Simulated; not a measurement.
Results of a calculation; reference values are marked as such.
Lu I, 71 electrons, occupied as [Xe] 4f14 5d1 6s2.

Level of theory: Dirac Kohn-Sham, PBEsol, spin-unpolarised, spherical densities, point nucleus; open shells are shared between the two j in proportion to 2j + 1 (a radial shooting solver on a logarithmic mesh with Libxc functionals).

Energy parts (eV):
part                      energy
total                 -396649.85
kinetic                442214.26
electron-nucleus      -986636.18
Hartree                155870.42
exchange-correlation    -8098.35

Orbitals (lengths in bohr, moments of r in powers of bohr):
orbital  occ.  eigenvalue (eV)      <r>       <r^4>
1s1/2       2        -63140.41  0.01932   7.075e-07
2s1/2       2        -10741.52  0.08125   0.0001077
2p1/2       2        -10252.40  0.06742  0.00006537
2p3/2       4        -9135.446  0.07503  0.00009208
3s1/2       2        -2433.915   0.2122    0.004029
3p1/2       2        -2217.657   0.2021    0.003584
3p3/2       4        -1979.447   0.2163    0.004623
3d3/2       4        -1612.433   0.1899    0.003190
3d5/2       6        -1560.414   0.1943    0.003448
4s1/2       2        -484.2101   0.4779     0.09716
4p1/2       2        -396.2117   0.4850      0.1078
4p3/2       4        -341.9280   0.5178      0.1399
4d3/2       4        -197.2966   0.5410      0.1890
4d5/2       6        -187.3874   0.5526      0.2058
5s1/2       2         -60.9491    1.172       3.593
5p1/2       2         -36.6247    1.316       6.161
5p3/2       4         -29.7209    1.431       8.743
4f5/2       6         -10.4714   0.7163       1.452
4f7/2       8          -8.9481   0.7327       1.679
6s1/2       2          -4.6769    3.632       364.1
5d3/2     0.4          -1.9685    2.808       248.9
5d5/2     0.6          -1.6480    2.981       324.9

The highest occupied level is 5d5/2 at -1.648 eV. Summed over all electrons, <r^2> = 73.88 bohr^2, which gives a Langevin (diamagnetic) susceptibility term of -58.5 x 10^-6 cm^3/mol.

The run behind this took 0.19 s of wall time on one thread (processor not recorded).
